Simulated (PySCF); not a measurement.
C6H6N2S.
Atom-mapped SMILES: `[NH2:1][C:2](=[S:3])[c:4]1[cH:5][cH:6][cH:7][n:8][cH:9]1` (hydrogens: H10, H11 on N1; H12 on C5; H13 on C6; H14 on C7; H15 on C9)

Computed with PySCF at wB97X-D/pcSseg-2, non-relativistic, on one gas-phase PBE0-D3(BJ)/def2-TZVP geometry that isn't relaxed in the solvent. The solvent is an IEF-PCM continuum (van der Waals radii × 1.2). Specific hydrogen bonds and non-electrostatic terms are outside this model.

Gas phase at wB97X-D/pcSseg-2: HOMO -8.21 eV, LUMO -0.35 eV, dipole 2.66 D.

**Question.** What does the continuum do to the energy, the frontier levels and the dipole at wB97X-D/pcSseg-2 in chloroform?

**Answer.** 
| solvent | ε | E(solvent) − E(gas) (kJ/mol) | polarisation term (kJ/mol) | distortion of the solute (kJ/mol) | HOMO (eV) | LUMO (eV) | dipole (D) |
| --- | --- | --- | --- | --- | --- | --- | --- |
| chloroform | 4.711 | -33.64 | -39.90 | 6.26 | -8.36 | -0.31 | 3.67 |

The polarisation term is half the interaction of the solute with the surface charges that it induces; the rest is the cost of distorting the solute's density. The sum is the electrostatic part of solvation alone.

**Question.** Which radius a makes the point-dipole formula ΔE = −[(ε − 1)/(2ε + 1)]·μ²/a³ give the value in chloroform, with the gas-phase dipole?

**Answer.** μ = 1.045 au and |ΔE| = 0.01281 Eh give a = 1.65 Å; the farthest nucleus lies 3.57 Å from the centroid of the nuclei, so such a sphere wouldn't even hold the nuclei. The formula assumes a rigid point dipole at the centre of a sphere.

The values belong to the conformer `[NH2:1][C:2](=[S:3])[c:4]1[cH:5][cH:6][cH:7][n:8][cH:9]1`: N1–C2–C4–C5 153°, H–N1–C2–S3 168°, H–N1–C2–S3 2°.

wB97X-D is run here without its empirical dispersion term; that term would change no orbital, density or response property at a fixed geometry.

Cost: two timed runs behind this (wB97X-D/pcSseg-2 NMR shielding; inputs of 15 atoms) took 3.3 min of wall time each, on 2 threads of AMD EPYC. The hosts were shared with other jobs, which can slow a run.
